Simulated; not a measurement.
One molecule, several partners

SiH₄O (SMILES [SiH3]O) beside different partners, each pair relaxed from a docking trial to one local arrangement, named by its closest contact against the van der Waals radii; a more strongly bound one may exist. Pairs that react, share a proton or have a doubtful reference are left out. Counterpoise interaction energies from the frozen fragments; negative means bound. Gas-phase electronic energies, without zero-point energy, by CCSD(T) at an estimated basis limit (MP2 extrapolated from triple and quadruple zeta, plus CCSD(T) − MP2 in triple zeta); the program, def2-TZVPPD and QZVPPD, frozen cores, on PBE0-D4/def2-TZVP (TZVPD for anions) structures. Extrapolation: Hartree–Fock as exp(−7.88 √X), correlation as X^−2.97.

```csv
partner,"closest contact, atom of SiH₄O first (Å)",Hartree–Fock limit (kcal/mol),interaction energy (kcal/mol)
C₂H₂ (SMILES C#C),Si···C 3.49,0.80,-1.75
SiH₄,Si···Si 3.85,1.28,-1.24
Cl⁻,H···Cl 1.94,-19.04,?
N₂,H···N 2.25,-0.23,-1.64
H₂S,O···H 2.18,-0.48,-2.45
HCl,H···Cl 2.65,0.23,-2.68
```

Task: What is the interaction energy with Cl⁻? (Judge from chemistry; the value comes from the calculation.)

Result: The calculation gives: -24.40 kcal/mol. It counts from the two fragments frozen as in the pair.

No T1 diagnostic of these runs exceeds 0.014.

For scale, one of the runs: CCSD(T)/def2-TZVPPD, 272 basis functions, launched by `dft run in.yaml --threads 4 --pin off --events-out ev --progress --plain --max-ram 9574MiB`. The run took 2.5 min on 4 CPU threads of an Arm Neoverse N1 (shared host), with 6.7 GiB of host memory at its peak.
